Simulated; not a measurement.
`N[C](=S)[ZnH]` + fluoromethane → `NC(=S)CF` + `[ZnH2]` at 700 K and 1 bar (formal exchange of groups at a C–Zn bond).

Gas-phase electronic energies from the program, PBE0-D4/def2-TZVP geometries. CCSD(T)/CBS adds triple-zeta CCSD(T) − MP2 to the extrapolated MP2 energy (def2 sets, frozen cores). This one scheme is used for every species. Scalar relativity is left out up to krypton. Each species was taken in one conformer, which may not be the lowest. Close contacts that the SMILES don't draw, and that count in the energies: Zn···S 2.57 Å in `N[C](=S)[ZnH]`.

```tsv
species	CCSD(T)/CBS energy (Eh)	H − E (kJ/mol)	S (J/(mol·K))
`N[C](=S)[ZnH]`	-2270.69371	164.4	406.7
`CF`	-139.63461	133.6	263.9
`NC(=S)CF`	-630.77292	235.2	410.5
`[ZnH2]`	-1779.54550	57.4	237.3
```

H − E and S are ideal-gas, rigid-rotor, harmonic terms from PBE0-D4/def2-TZVP, for one conformer and one mirror image of each species. 1 Eh = 2625.50 kJ/mol, R = 8.31446 J/(mol·K).

Question: By hand: ΔE, ΔH, ΔS and ΔG.

Answer: ΔE = (-630.77292) + (-1779.54550) − (-2270.69371) − (-139.63461) = 0.00990 Eh = 26.0 kJ/mol. Δ(H − E) = 235.2 + 57.4 − 164.4 − 133.6 = -5.4, so ΔH = 20.6 kJ/mol. ΔS = 410.5 + 237.3 − 406.7 − 263.9 = -22.8 J/(mol·K). ΔG = 20.6 − 700 × (-22.8)/1000 = 36.6 kJ/mol.

Question: By hand: the equilibrium constant, and the temperature at which ΔG would vanish if ΔH and ΔS stayed fixed.

Answer: log₁₀ K = −ΔG/(RT ln 10) = -2.7. ΔH and −TΔS have one sign here, so there is no such temperature.

TΔS isn't small against ΔH here. A doubt of 5 kJ/mol in ΔE shifts log₁₀ K by 0.4 here. Other conformers and mirror images would add mixing entropy, several J/(mol·K) or more a flexible species. These are equilibria of isolated gas molecules and say nothing of rates. Largest T1 diagnostic: 0.019 (customary marks: 0.02 for closed shells, 0.045 for open ones).

Wall-clock times of runs on species here (3 to 9 atoms): PBE0-D4/def2-TZVP relaxation (4 runs), 3.4 to 32 s each; PBE0-D4/def2-TZVP vibrational analysis (4 runs), 7.5 s to 3 min each. They ran on 2 to 4 threads of Arm Neoverse V1 or Intel Xeon 6975P-C (where recorded). Some hosts were shared, and the program was a development build.
